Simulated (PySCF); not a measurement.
C2H6BNO, neutral, multiplicity 1. Atoms are numbered in the order given.

```xyz
11

B      1.2351    -0.4715    -1.1158
H      1.4888    -1.6486    -0.8711
H      2.1403     0.3095    -0.8561
O      0.5363    -0.1666    -2.3051
H      0.0726    -0.9375    -2.6467
C     -1.3357     0.5865     2.1863
C     -0.4805     0.1926     1.0778
N      0.2002    -0.1111     0.1994
H     -1.5831    -0.2892     2.8049
H     -2.2671     1.0259     1.7987
H     -0.8215     1.3335     2.8097
```

Geometry: B3LYP-D3(BJ)/def2-SVP. The structure was generated by enumeration; whether it is a known compound was not checked.

Level of theory: ωB97X/def2-TZVP in PySCF.

ESP charges are fitted to the potential on shells at 1.4 to 2.0 van der Waals radii. Atomic charges (e):

| atom | Mulliken | ESP fit | Löwdin | meta-Löwdin | IAO |
|---|---|---|---|---|---|
| B1 | 0.05 | 0.33 | -0.86 | -0.01 | 0.03 |
| H2 | -0.08 | -0.19 | 0.03 | -0.05 | -0.06 |
| H3 | -0.08 | -0.13 | 0.04 | -0.03 | -0.04 |
| O4 | -0.53 | -0.68 | 0.06 | -0.59 | -0.63 |
| H5 | 0.31 | 0.40 | 0.18 | 0.33 | 0.35 |
| C6 | -0.26 | -0.65 | -0.24 | -0.35 | -0.45 |
| C7 | 0.03 | 0.50 | -0.06 | 0.20 | 0.23 |
| N8 | 0.01 | -0.28 | 0.37 | 0.01 | -0.02 |
| H9 | 0.18 | 0.23 | 0.16 | 0.17 | 0.20 |
| H10 | 0.18 | 0.24 | 0.16 | 0.17 | 0.20 |
| H11 | 0.18 | 0.24 | 0.16 | 0.17 | 0.20 |

Task: Give the Mayer and Wiberg (Löwdin basis) orders of the bonds. (An estimate is asked for; the answer gives what the named calculation found.)

Result: 
```
bond    Mayer  Wiberg
------  -----  ------
B1–H2    1.00    0.91
B1–H3    0.97    0.90
B1–O4    1.16    1.88
O4–H5    0.90    0.98
C6–C7    0.85    1.38
B1–N8    0.49    0.93
C7–N8    2.88    2.97
C6–H9    0.96    0.87
C6–H10   0.96    0.87
C6–H11   0.96    0.87
```
